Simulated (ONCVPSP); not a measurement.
## Building the ONCV potential for Am (Z = 95) (PBE, scalar-relativistic).

Am (Z = 95), optimised norm-conserving Vanderbilt (ONCV), made with ONCVPSP 4.0.1 (PBE, scalar-relativistic). Core [Xe] 4f14 5d10 5f6, reference 6s2 6p6 6d1 7s2. Waves: 6s+7s: rc 2.50 bohr, ncon 4, nbas 7, qcut 4.3 1/bohr, 2 projectors; 6p: rc 2.35 bohr, ncon 3, nbas 6, qcut 7.2 1/bohr, 2 projectors, debl 3.5 Ha; 6d: rc 4.64 bohr, ncon 3, nbas 8, qcut 4.3 1/bohr, 2 projectors, debl 3.6 Ha; f scattering state at 0.25 Ha: rc 3.55 bohr, ncon 3, nbas 7, qcut 3.5 1/bohr, 1 projector. Local part: polynomial inside 2.00 bohr (lpopt 5, dvloc0 -1 Ha). Core correction: Teter function, fcfact 5, rcfact 1.75.

All-electron outer shells of the reference configuration (PBE, scalar-relativistic, ld1.x):

```
shell  level (eV)  outermost node (bohr)  outermost maximum (bohr)
   6s      -54.03                   0.73                      1.26
   6p      -25.33                   0.83                      1.50
   5f       -5.99                   0.41                      0.95
   7s       -4.45                   1.64                      3.31
   6d       -2.10                   1.00                      2.27
```

What the tests gave:

```
Cutoffs needed             : 13 Ha and 16 Ha (the cutoffs (Ha) at which the residual kinetic energy of the hardest occupied pseudo-wave falls to 1 and 0.1 mHa per electron)
Ghost test                 : no bound ghost flagged; GHOST(+) flagged for s at 65.7 eV, d at 85.1 eV
Configuration tests        : 1 of 4 tests not solved or not reliable
rms error of d²Exc/dni dnj : 7.72 mHa without and 2.74 mHa with the model core
```

Generation and tests took about 5.1 s on one core of a shared server CPU.
